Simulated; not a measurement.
Consider the formal exchange of groups at the Se–C bond: `[SeH]C1BO1` + `F[SiH2]F` → `F[SiH](F)[SeH]` + `B1CO1`.

Gas-phase electronic energies from the program, PBE0-D4/def2-TZVP geometries. CCSD(T)/CBS adds triple-zeta CCSD(T) − MP2 to the extrapolated MP2 energy (def2 sets, frozen cores). This one scheme is used for every species. For Se outer-core shells are correlated without core-valence functions, which leaves a few kJ/mol of doubt a bond. Scalar relativity is left out up to krypton. Each species was taken in one conformer, which may not be the lowest.

`[SeH]C1BO1`:

Z-matrix (Å, degrees):
```
C
B 1 1.507
O 1 1.507 2 52.3
Se 1 1.911 2 125.3 3 -99.4
H 1 1.085 2 122.8 3 92.9
H 2 1.183 1 157.7 3 175.9
H 4 1.469 1 96.1 2 -20.6
```

`F[SiH2]F`:

```xyz
5

F    -0.252   -0.927    1.222
Si   -0.039    0.024   -0.029
F     1.520    0.155   -0.285
H    -0.656   -0.609   -1.209
H    -0.573    1.358    0.301
```

`F[SiH](F)[SeH]`:

```xyz
6

F    -0.064    0.343   -1.685
Si   -0.412    0.339   -0.138
F    -1.544   -0.757    0.035
Se    1.394   -0.144    1.108
H    -0.940    1.657    0.250
H     1.566   -1.437    0.430
```

`B1CO1`:

Cartesian coordinates in Å:
```
B 0.662 -0.460 0.325
C -0.370 0.470 -0.267
O -0.579 -0.924 0.247
H 1.712 -0.850 0.705
H -0.535 0.548 -1.338
H -0.889 1.216 0.327
```

```
         species  CCSD(T)/CBS(def2) energy (Eh)
    `[SeH]C1BO1`                    -2540.50305
      `F[SiH2]F`                     -489.99391
`F[SiH](F)[SeH]`                    -2890.73294
         `B1CO1`                     -139.80191
```

Work out ΔE.

ΔE = (-2890.73294) + (-139.80191) − (-2540.50305) − (-489.99391) = -0.03789 Eh = -99.5 kJ/mol.

Largest T1 diagnostic among the species: 0.016.

In def2-TZVPP, CCSD(T) changes the Hartree–Fock value by +10.2 kJ/mol (the triples alone add +2.4 kJ/mol) and MP2 changes it by +10.6 kJ/mol. At CCSD(T), def2-SVP lies +4.3 kJ/mol from the extrapolated value and def2-TZVPP +5.8 kJ/mol. From BLYP to BHLYP (50 % exact exchange), in def2-TZVPP and without D4, ΔE moves by −10.0 kJ/mol.

Wall times of runs on species here (5 to 7 atoms): PBE0-D4/def2-TZVPP single point (4 runs), 0.6 to 3.7 s each; CCSD(T)/def2-SVP single point (4 runs), 0.3 to 5.5 s each; PBE0-D4/def2-TZVP relaxation (4 runs), 2.6 to 33 s each; CCSD(T)/def2-TZVPP single point (4 runs), 1.7 s to 1.7 min each; PBE0-D4/def2-TZVP vibrational analysis (4 runs), 4.1 s to 1.8 min each. They ran on 2 to 4 threads of Arm Neoverse V1 or Arm Neoverse V2 (where recorded). Some hosts were shared, so the times are rough. The program was a development build.
